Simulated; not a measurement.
The numbers below are computed, except where a source is named.
All-electron atom: Ho I in [Kr] 4d10 4f11 5s2 5p4 6s2 5f2 (not the ground configuration).

Code: a radial shooting solver on a logarithmic mesh with Libxc functionals. Model: scalar-relativistic Kohn-Sham, SOGGA, spin-unpolarised, spherical densities, finite nucleus; Fermi nuclear charge, rms radius 5.2022 fm.

Energy parts (hartree):
| part | energy |
|---|---|
| total | -12608.0161 |
| kinetic | 13632.2318 |
| electron-nucleus | -30858.2167 |
| Hartree | 4882.8392 |
| exchange-correlation | -264.8703 |

Orbitals (lengths in bohr, moments of r in powers of bohr; r(90%) holds 90 % of the orbital's charge):
orbital,occ.,eigenvalue (hartree),r(90%),<r^4>,<r>
1s,2,-2039.033,0.0376,9.264e-07,0.02075
2s,2,-341.6630,0.136,0.0001448,0.08812
2p,6,-302.8477,0.127,0.0001095,0.07807
3s,2,-76.81541,0.337,0.005503,0.2299
3p,6,-64.94963,0.342,0.005797,0.2289
3d,10,-49.87531,0.323,0.004564,0.2079
4s,2,-15.71144,0.746,0.1350,0.5193
4p,6,-11.80853,0.801,0.1785,0.5507
4d,10,-6.53305,0.899,0.2807,0.5973
4f,11,-0.79576,1.39,1.990,0.8074
5s,2,-2.51992,1.80,4.557,1.252
5p,4,-1.57905,2.12,8.722,1.454
5f,2,-0.02027,15.1,21560,9.979
6s,2,-0.45013,4.45,170.7,3.117

The highest occupied level is 5f at -0.552 eV. Summed over all electrons, <r^2> = 281.8 bohr^2, which gives a Langevin (diamagnetic) susceptibility term of -223 x 10^-6 cm^3/mol. The density falls to 0.001 e/bohr^3 at r = 4.77 bohr. The electron density at the nucleus is 8.462e+05 e/bohr^3 (large components only).

The run behind this took 0.18 s of wall time on one thread (processor not recorded).
